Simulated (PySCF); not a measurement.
States of one metal complex from SC-NEVPT2 in the d shell, PySCF, above the ground state:

| 2S+1 | degeneracy | energy / cm⁻¹ | f (electric dipole) |
| --- | --- | --- | --- |
| 3 | 1 | 0 | – |
| 3 | 1 | 2150 | 2.6e-05 |
| 3 | 1 | 3807 | 2.5e-05 |
| 3 | 1 | 5067 | 3.3e-05 |
| 3 | 1 | 6162 | 1.7e-05 |
| 3 | 1 | 7495 | 1.4e-05 |
| 3 | 1 | 10584 | 2.6e-05 |
| 1 | 1 | 15127 | – |
| 1 | 1 | 15213 | – |
| 1 | 1 | 17134 | – |
| 1 | 1 | 17948 | – |
| 1 | 1 | 18934 | – |

Problem. Which of these complexes, all computed at model or optimised geometries, gave the data?
A. [MnO4]3- (d2, tetrahedral)
B. [VCl6]3- (d2, octahedral)
C. [Ni(NCSe)4]2- (d8, tetrahedral)
D. V(OH)3 (d2, trigonal planar)

Solution. C. [Ni(NCSe)4]2- (d8, tetrahedral) has 3T1-like, then 3T1-like at 2150, 3T1-like at 3807 cm⁻¹ (NEVPT2). The others: [MnO4]3- (d2, tetrahedral) has 3A2, then 1E at 11959, 3T2 at 19640 cm⁻¹ (NEVPT2); [VCl6]3- (d2, octahedral) has 3T1g, then 1T2g at 11430, 1Eg at 11713 cm⁻¹ (NEVPT2); V(OH)3 (d2, trigonal planar) has a 2S+1 = 3 state (77 % 3F), then a 2S+1 = 3 state (83 % 3F) at 3308, a 2S+1 = 3 state (76 % 3F) at 3505 cm⁻¹ (NEVPT2).

The d shell alone is too small an active space for [MnO4]3- (an active orbital has only 0.61 squared overlap with the free ion's shell): its levels, fitted parameters, g values and moments show what this model gives and aren't sound predictions.

On [Ni(NCSe)4]2-: NEVPT2 lifts 3T2-like from 3847 to 5067 cm⁻¹; on the d shell alone such lifts tend to overshoot. The geometry optimisation stopped short of its thresholds.

Run times: 4 timed runs behind this (inputs of 5 to 13 atoms) took 4.3 to 94 s of wall time each, on one thread of Arm Neoverse N1 or Arm Neoverse V2. The hosts were shared with other jobs.
